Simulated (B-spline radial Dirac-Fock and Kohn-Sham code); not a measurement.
Ionisation of each subshell: Cf⁷¹⁺

System: californium as Cf⁷¹⁺ in the configuration [Ar] 3d9; nuclear rms radius 5.8435 fm (A = 251).

The run's input, task.json:

```json
{"items": [{
  "Z": 98,
  "q": 71,
  "cfg": [[1, 0, 2], [2, 0, 2], [2, 1, 6], [3, 0, 2], [3, 1, 6], [3, 2, 9]],
  "A": 251,
  "rrms": 5.8435,
  "do": ["binding"]
}]}
```

Command: `python xray_run.py task.json out`

Calculated with a radial atomic solver, using relaxed Dirac-Fock hole states (ΔSCF) with Breit and QED corrections and a finite nucleus. No correlation. Energies are counted from the vacuum level.

All terms are in eV, carry their sign (relaxation lowers the binding energy) and add up to the binding energy; ⟨r⟩ is the mean radius of the orbital in the initial state.

| subshell | −ε (Koopmans) | relaxation | Gaunt | retardation | self-energy | vacuum polarisation | binding energy | ⟨r⟩ (bohr) |
| --- | --- | --- | --- | --- | --- | --- | --- | --- |
| K | 141050.9 | -59.31 | -658.69 | 63.00 | -444.55 | 122.28 | 140073.7 | 0.012 |
| L1 | 31162.3 | -20.09 | -84.72 | 6.73 | -76.85 | 20.59 | 31008.0 | 0.051 |
| L2 | 30290.8 | -25.25 | -140.76 | 12.34 | -9.77 | 3.15 | 30130.5 | 0.041 |
| L3 | 24981.1 | -19.21 | -86.27 | 21.15 | -7.62 | -0.49 | 24888.7 | 0.052 |
| M1 | 11443.0 | -3.09 | -20.12 | 1.86 | -19.18 | 5.15 | 11407.6 | 0.130 |
| M2 | 11062.4 | -3.93 | -32.04 | 2.54 | -3.20 | 0.92 | 11026.7 | 0.122 |
| M3 | 9736.0 | -2.70 | -19.64 | 5.04 | -2.46 | -0.13 | 9716.1 | 0.140 |
| M4,5 | 9029.9 | -3.77 | -12.76 | 1.82 | 0.35 | -0.14 | 9015.4 | 0.125 |

For the deepest level, K (1s), the Breit terms make up -0.425 % of the binding energy, QED -0.230 % and orbital relaxation -0.042 %.

Going to the tabulated ground configuration of the next ion removes an electron from M4,5 (3d), computed at 9015.4 eV. NIST lists 8900 ± 60 eV as the ionisation energy of this species (theoretical), -115.37 eV from the computed value. Where a p, d or f shell is open in either ion the computed value averages over both j values and all terms, while the table refers to the lowest levels; that difference holds spin-orbit splitting (largest in heavy or highly charged ions), term energies where several electrons share open shells, and correlation, and it can reach 10 % or more.
